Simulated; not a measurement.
Values are calculated unless marked as measured or tabulated.
Species: Ac III. Configuration: [Rn] 7s1 (the NIST ground configuration).

Code: a radial shooting solver on a logarithmic mesh with Libxc functionals. Model: Dirac Kohn-Sham, PBEsol, spin-unpolarised, spherical densities, finite nucleus; Fermi nuclear charge, rms radius 5.6697 fm.

Energy parts (eV):
part                       energy
total                  -701138.41
kinetic                 843282.42
electron-nucleus      -1794687.77
Hartree                 262333.18
exchange-correlation    -12066.24

Orbitals (lengths in bohr, moments of r in powers of bohr; r(max) is where P^2 peaks):
orbital  occ.  eigenvalue (eV)      <r^2>      <r>    r(max)
1s1/2       2        -106736.5  0.0002876  0.01434  0.008620
2s1/2       2        -19697.38   0.004259  0.05947   0.05106
2p1/2       2        -18990.56   0.002952  0.04833   0.03672
2p3/2       4        -15742.79   0.004121  0.05815   0.04527
3s1/2       2        -4921.439    0.02754   0.1547    0.1439
3p1/2       2        -4596.693    0.02480   0.1455    0.1334
3p3/2       4        -3855.200    0.03098   0.1633    0.1505
3d3/2       4        -3328.153    0.02335   0.1411    0.1160
3d5/2       6        -3175.096    0.02501   0.1463    0.1206
4s1/2       2        -1232.690     0.1289   0.3377    0.3211
4p1/2       2        -1087.284     0.1291   0.3366    0.3172
4p3/2       4        -897.2461     0.1576   0.3725    0.3508
4d3/2       4        -662.0734     0.1588   0.3710    0.3393
4d5/2       6        -626.8301     0.1681   0.3820    0.3492
4f5/2       6        -318.5524     0.1666   0.3761    0.2998
4f7/2       8        -309.6752     0.1714   0.3817    0.3042
5s1/2       2        -275.3744     0.5717   0.7150    0.6752
5p1/2       2        -220.4969     0.6282   0.7478    0.6975
5p3/2       4        -177.7580     0.7699   0.8280    0.7699
5d3/2       4         -97.4969      1.015   0.9448    0.8440
5d5/2       6         -91.3099      1.080   0.9744    0.8687
6s1/2       2         -54.3266      2.843    1.596     1.463
6p1/2       2         -38.9621      3.587    1.789     1.608
6p3/2       4         -32.0201      4.517    2.007     1.798
7s1/2       1         -14.6421      15.15    3.693     3.400

The highest occupied level is 7s1/2 at -14.642 eV. The density falls to 0.001 e/bohr^3 at r = 4.53 bohr. The electron density at the nucleus is 4.839e+06 e/bohr^3. Summed over all electrons, <r^2> = 67.77 bohr^2, which gives a Langevin (diamagnetic) susceptibility term of -53.7 x 10^-6 cm^3/mol.

Cost: the calculation behind this needed 0.22 s of wall time on one thread (processor not recorded).
